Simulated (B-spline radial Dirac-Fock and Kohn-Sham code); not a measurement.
Radiative decay of the 2p1/2 hole in Md²⁺

System: Md²⁺, 1s2 2s2 2p6 3s2 3p6 3d10 4s2 4p6 4d10 4f14 5s2 5p6 5d10 5f13 6s2 6p6.

The run's input, task.json:

```json
{"items": [{
  "Z": 101,
  "q": 2,
  "cfg": [[1, 0, 2], [2, 0, 2], [2, 1, 6], [3, 0, 2], [3, 1, 6], [3, 2, 10], [4, 0, 2], [4, 1, 6], [4, 2, 10], [4, 3, 14], [5, 0, 2], [5, 1, 6], [5, 2, 10], [5, 3, 13], [6, 0, 2], [6, 1, 6]],
  "A": 258,
  "rrms": 5.8921,
  "do": ["binding", "quiet", "decay"],
  "holes": ["K", "L1", "L2", "L3", "M1", "M2", "M3", "M4", "M5", "N1", "N2", "N3", "N4", "N5", "N6", "N7"]
}]}
```

Command: `python xray_run.py task.json out`

Calculated with a radial atomic solver, using one-electron (LDA, Dirac) transition rates at Dirac-Fock energies.

```tsv
line	multipole	energy (eV)	width (meV)	share (%)
Lη (L2-M1)	E1	19991.6	145	2.15
L2-M3	E2	21875.6	8.77	0.130
Lβ1 (L2-M4)	E1	22546.5	5030	74.5
Lγ5 (L2-N1)	E1	25408.2	41.0	0.607
L2-N3	E2	26009.5	2.84	0.0420
Lγ1 (L2-N4)	E1	26328.3	1220	18.1
L2-N6	E2	–	9.66	0.143
L2-O1	E1	26962.8	11.5	0.171
Lγ6 (L2-O4)	E1	27277.5	272	4.03
L2-P1	E1	27372.1	2.32	0.0343
```

The listed lines hold 99.9 % of the radiative rate. A dash stands for an energy that rests on an unreliable hole state. The radiative width is 6.75 eV in the length form and 6.93 eV in the velocity form; the two differ because the transition energies are not eigenvalue differences of the potential that gave the orbitals.
